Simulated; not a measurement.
Results of a calculation; reference values are marked as such.
Ir2+, 75 electrons, occupied as [Xe] 4f14 5d7. Level of theory: scalar-relativistic Kohn-Sham, r2SCAN, spin-unpolarised, spherical densities, finite nucleus; meta-GGA in the generalised Kohn-Sham scheme; Fermi nuclear charge, rms radius 5.4032 fm (a radial shooting solver on a logarithmic mesh with Libxc functionals).

Normalised radial functions P(r) = r R(r), r in bohr:

r              5s       6s       6p
0.003021   0.1544   0.0563   0.0042
0.004805   0.1897   0.0692   0.0088
0.007642   0.2040   0.0744   0.0181
0.01206    0.1640   0.0598   0.0346
0.01918    0.0296   0.0107   0.0602
0.0305    -0.1871  -0.0683   0.0854
0.04812   -0.3172  -0.1156   0.0779
0.07653   -0.0785  -0.0280  -0.0051
0.1217     0.4027   0.1471  -0.1165
0.192      0.1962   0.0676  -0.0558
0.3054    -0.6172  -0.2252   0.1620
0.4857    -0.0781   0.0032   0.0573
0.7664     1.1091   0.3734  -0.2748
1.219      0.8954  -0.0709  -0.1277
1.939      0.2068  -0.6835   0.4165
3.058      0.0122  -0.5779   0.6309
4.864      0.0001  -0.1566   0.3231
7.736      0.0000  -0.0099   0.0496

5s: eigenvalue -117.67 eV, 4 radial nodes at r = 0.0206, 0.0825, 0.214, 0.499 bohr, <r> = 0.982 bohr, 90 % of the charge inside 1.41 bohr. 6s (empty): eigenvalue -20.952 eV, 5 radial nodes at r = 0.0206, 0.0823, 0.212, 0.484, 1.17 bohr, <r> = 2.55 bohr, 90 % of the charge inside 3.69 bohr. 6p (empty): eigenvalue -13.330 eV, 4 radial nodes at r = 0.0750, 0.216, 0.523, 1.37 bohr, <r> = 3.26 bohr, 90 % of the charge inside 4.74 bohr.

Time and hardware: the calculation behind this took 0.17 s of wall time on one thread (processor not recorded).
